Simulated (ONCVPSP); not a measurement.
Plane-wave convergence, ONCV potential for einsteinium (Es)

```
Element                 : einsteinium (Es)
Generator               : ONCVPSP 4.0.1
Type                    : optimised norm-conserving Vanderbilt (ONCV)
Functional              : PBEsol
Relativity              : scalar-relativistic
Frozen core             : [Rn]
Valence charge          : 13
Reference configuration : 5f10 6d1 7s2
Partial waves           : 7s: rc 2.40 bohr, ncon 3, nbas 8, qcut 2.8 1/bohr, 2 projectors, debl 3.1 Ha; p scattering state at 0.07 Ha: rc 3.60 bohr, ncon 3, nbas 6, qcut 2.6 1/bohr, 2 projectors, debl 2.4 Ha; 6d: rc 3.90 bohr, ncon 5, nbas 10, qcut 4.1 1/bohr, 2 projectors, debl 1 Ha; 5f: rc 1.40 bohr, ncon 3, nbas 8, qcut 10.4 1/bohr, 3 projectors, debl 2.8 Ha
Local potential         : polynomial inside 1.35 bohr (lpopt 5, dvloc0 6 Ha)
Core correction         : none
```

In the p channel the program set the typed energies aside and used 0.050, 2.450 Ha.

Question: For each optimised wave give the share of its norm inside rc, the residual kinetic energy above qcut (Ha) and the cutoffs (Ha) for errors of 10, 1, 0.1 and 0.01 mHa per electron.

Answer:

```tsv
wave	norm inside rc	residual KE	10 mHa	1 mHa	0.1 mHa	0.01 mHa
7s	0.142	8.0e-04	1.4	3.0	32.7	40.6
s projector 2	0.144	1.4e-01	35.0	53.4	68.7	103.1
p projector 1	0.366	2.3e-06	1.1	1.6	2.2	2.7
p projector 2	0.216	8.9e-02	6.1	11.2	16.8	31.6
6d	0.744	4.1e-07	3.9	5.3	6.4	7.2
d projector 2	0.368	5.9e-06	4.8	6.2	7.1	8.4
5f	0.779	9.4e-05	41.9	48.2	54.5	182.6
f projector 2	0.064	1.2e-04	40.6	48.2	54.9	132.8
f projector 3	0.079	5.9e-04	44.9	52.6	72.8	141.0
```

The occupied waves need 48 Ha and 54 Ha for 1 and 0.1 mHa. Note: ghosts flagged at negative energy: s at -59.4 eV, p at -2.79 eV (a further GHOST(-) flag falls on a real empty level of the atom); GHOST(+) flagged for s at 96.4 eV. A true bound ghost makes a file unfit for plane-wave use. 1 of 4 tests not solved or not reliable.

Cost: the ONCVPSP run behind this took 6.2 s (wall time) on one thread (processor not recorded). Command: `oncvpsp.x < Es.dat > Es.out`.
